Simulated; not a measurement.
Abstraction of Br: CH2BrF + CF3 → CH2F + CBrF3

Species: CH2BrF `FCBr`, singlet; CF3 `F[C](F)F`, doublet; CH2F `[CH2]F`, doublet; CBrF3 `FC(F)(F)Br`, singlet. A radical takes Br: the energy is the difference in strength between two C–Br bonds in different surroundings.

Shapes, held fixed at every level: PBE0-D4/def2-TZVP. Programs: an electronic-structure code. The zero-point and thermal change to 298 K, harmonic and unscaled (PBE0-D4/def2-TZVP), is -7.6 kJ/mol.

```csv
level,kind,ΔH(298 K) (kJ/mol),less CCSD(T)/def2-TZVPP
HF/def2-TZVPP,Hartree–Fock,+7.7,+8.7
SPW92/def2-TZVPP,LDA,-2.8,-1.8
PBE-D4/def2-TZVPP,GGA,+1.5,+2.5
B3LYP-D4/def2-TZVPP,global hybrid,+0.6,+1.6
r2SCAN0-D4/def2-TZVPP,global hybrid,-1.7,-0.7
wB97X-V/def2-TZVPP,range-separated hybrid,-1.8,-0.8
CCSD(T)/def2-SVP,coupled cluster or CI,-4.1,-3.1
CCSD(T)/def2-TZVPP,coupled cluster or CI,-1.0,0.0
```

The highest level, CCSD(T)/def2-TZVPP, gives ΔH(298 K) = -1.0 kJ/mol; the levels span -4.1 to +7.7. That is about zero within the method's error. They disagree on the sign: 3 of 8 are positive. The column of differences is taken from that level and isn't an error. No measured value is set beside it here. Open shells run unrestricted. Relativity is left out for Br. Outer-core shells of Br are correlated, in sets that cover them unevenly.

Run times: 32 timed runs behind this (inputs of 4 to 5 atoms) took 0.45 to 26 s of wall time each (median 1.8 s), on 2 to 4 threads of Arm Neoverse V2 (where recorded). For example: PBE-D4/def2-TZVPP single point (4 runs), 0.8 to 1.6 s each; PBE0-D4/def2-TZVP vibrational analysis (4 runs), 8 to 26 s each. Each time covers all that its run computed. Some hosts were shared with other jobs. The program was a development build.
